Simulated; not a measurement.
The numbers below are computed, except where a source is named.
Excited configurations of Rn II: one electron is placed in a higher orbital outside [Hg] 6p4. The ground configuration is [Hg] 6p5. Code: a radial shooting solver on a logarithmic mesh with Libxc functionals. Model: Dirac Kohn-Sham, LDA (Slater exchange, Perdew-Wang correlation), spin-unpolarised, spherical densities, finite nucleus; open shells are shared between the two j in proportion to 2j + 1; Fermi nuclear charge, rms radius 5.6915 fm. Excitation = E - E(ground); binding = E(ion) - E, where the ion is the core of charge +2; n* = 2/sqrt(2 binding) in atomic units, and the quantum defect is n - n*. Eigenvalue and <r> are those of j = l + 1/2.

| outer orbital | excitation (eV) | binding (eV) | n* | eigenvalue (eV) | <r> (bohr) |
|---|---|---|---|---|---|
| 5f | 16.807 | 4.087 | 3.649 | -2.477 | 6.437 |
| 6d | 12.906 | 7.988 | 2.610 | -5.256 | 4.081 |
| 6f | 17.926 | 2.968 | 4.282 | -2.119 | 11.06 |
| 7s | 11.285 | 9.609 | 2.380 | -7.402 | 4.552 |
| 7p | 14.063 | 6.831 | 2.823 | -5.021 | 6.019 |
| 7d | 16.775 | 4.119 | 3.635 | -3.113 | 9.014 |
| 7f | 18.836 | 2.059 | 5.142 | -1.580 | 17.65 |

The Delta-SCF ionisation energy is 20.894 eV (NIST Atomic Spectra Database: 19.0 eV, theoretical). Self-interaction in the functional shifts the binding energies and quantum defects, so they are the method's values and not measured ones. Spin polarisation and multiplet splitting are left out, so open shells lie too high by an amount that depends on their filling. Sharing an open shell by 2j + 1 raises it above the true ground level by a part of the spin-orbit splitting, which enters the differences from NIST.

Beside tabulated values, note that spin-unpolarised runs miss the spin-polarisation part of the exchange energy of open shells.

Cost: 9 timed runs behind this took 0.22 to 0.29 s of wall time each (median 0.25 s), on one thread (processor not recorded).
